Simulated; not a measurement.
Program: an electronic-structure code. Geometries: PBE0-D4/def2-TZVP. ΔE: electronic, gas phase. CBS: MP2 limit from def2 TZ/QZ plus the TZ coupled-cluster correction, frozen cores. Functionals use def2-TZVPP. HSE06 is defined as in plane-wave codes. For Br outer-core shells are correlated without core-valence functions, which leaves a few kJ/mol of doubt a bond. Scalar relativity is left out up to krypton. One conformer a species, not always the lowest.

`C[SiH](Cl)[SiH2]F` + `[NH2][Zn][Br]` → `[NH2][Zn][SiH2]F` + `C[SiH](Cl)Br`  (redistribution)

`C[SiH](Cl)[SiH2]F`:

```xyz
11

C     1.256    1.224    0.165
Si   -0.448    0.621   -0.280
Cl   -0.710    0.723   -2.334
Si   -0.807   -1.643    0.212
F    -0.590   -1.908    1.784
H     2.024    0.616   -0.319
H     1.389    2.263   -0.144
H     1.399    1.163    1.248
H    -1.487    1.489    0.332
H    -2.190   -2.059   -0.137
H     0.164   -2.490   -0.529
```

`[NH2][Zn][Br]`:

```xyz
5

N    -0.639   -0.673   -0.379
Zn    0.626    0.535    0.109
Br    2.252    1.998    0.544
H    -0.652   -1.535    0.150
H    -1.587   -0.324   -0.424
```

`[NH2][Zn][SiH2]F`:

```xyz
8

N     1.442   -1.503   -1.189
Zn    0.350   -0.363   -0.287
Si   -1.175    1.083    0.783
F    -0.472    1.769    2.065
H     1.690   -2.404   -0.811
H     2.204   -1.163   -1.756
H    -1.645    2.194   -0.092
H    -2.393    0.387    1.286
```

`C[SiH](Cl)Br`:

Cartesian coordinates in Å:
```
C 0.709 0.541 0.536
Si -0.611 -0.291 -0.455
Cl 0.199 -1.081 -2.164
Br -1.525 -1.923 0.733
H 0.282 0.966 1.447
H 1.485 -0.174 0.814
H 1.165 1.344 -0.049
H -1.703 0.617 -0.863
```

CCSD(T)/CBS gives +25.1 kJ/mol.

Another level gave +17.9 kJ/mol. Which?
A. LDA (SPW92)/def2-TZVPP
B. MP2/def2-TZVPP
C. BHLYP/def2-TZVPP
D. HSE06-D4/def2-TZVPP

B. MP2/def2-TZVPP 17.9, BHLYP 28.1, HSE06-D4 23.0, LDA (SPW92) 10.6 kJ/mol.

Largest T1 diagnostic among the species: 0.015.

From r2SCAN to r2SCAN0 (25 % exact exchange), in def2-TZVPP and without D4, ΔE moves by +5.2 kJ/mol. At CCSD(T), def2-SVP lies +6.9 kJ/mol from the extrapolated value and def2-TZVPP −0.5 kJ/mol.

CCSD(T)/CBS has its own doubt, a few kJ/mol and more with outer-core shells, so smaller differences from it don't rank the levels.

Wall-clock times of runs on species here (5 to 11 atoms): PBE0-D4/def2-TZVPP single point (4 runs), 2.2 to 4.8 s each on 2 to 4 threads; CCSD(T)/def2-SVP single point (2 runs), 2.7 to 6.5 s each on 4 threads; PBE0-D4/def2-TZVP relaxation (4 runs), 18 to 37 s each on 2 to 4 threads; PBE0-D4/def2-TZVP vibrational analysis (4 runs), 82 s to 3.8 min each on 2 to 4 threads; CCSD(T)/def2-TZVPP single point (2 runs), 57 s to 3.8 min each on 4 threads. They ran on various Arm Neoverse and Intel Xeon processors (where recorded). Some hosts were shared, so the times are rough. The program was a development build.
